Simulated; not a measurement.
Geometry (Å), basis def2-TZVPD:
```xyz
3

In     0.00000     0.00000    -2.03478
O      0.00000     0.00000     0.00000
In     0.00000     0.00000     2.03478
```

Output of a run of the program:

```
Functional definition: wB97X
integrals: 0.11 GiB planned
1140 factors; their error is unknown
integrals: 0.14 GiB planned
313 factors; integrals over basis functions are off by at most 3.9e-5 eV
mean field: 0.85 GiB planned
mean field evaluation 1: about -12387.6996 eV, gradient 7.8e1 eV
mean field evaluation 2: about -12301.0782 eV, gradient 1.9e2 eV
mean field evaluation 4: about -12399.2835 eV, gradient 4.4e0 eV
mean field evaluation 8: about -12399.2971 eV, gradient 3.5e-1 eV
mean field evaluation 16: about -12399.3576 eV, gradient 2.6e-5 eV
mean field -12399.35762579 eV, -455.6679881615 hartree, gradient 2.6e-5 eV, S^2 0.000000; 0 other end points of the search recorded, 0 dependent functions left out
reference -12399.35759018 eV, -455.6679868525 hartree; 25, 25 occupied and 127, 127 virtual orbitals, 1140 factors
Total energy: -12399.35759018 eV, -455.6679868525 hartree
```

### Question
Write an input that produces this run.

### Answer
Several could match; the one computed here: 
Input:
```yaml
crystal:
  periodic: [false, false, false]
  atoms:
    - {symbol: In, position_ang: [-0.00000000, -0.00000000, -2.03478106]}
    - {symbol: O, position_ang: [0.00000000, 0.00000000, 0.00000000]}
    - {symbol: In, position_ang: [0.00000000, 0.00000000, 2.03478106]}
basis:
  gaussian:
    orbitals: def2-TZVPD
hamiltonian:
  xc: {name: wB97X}
```
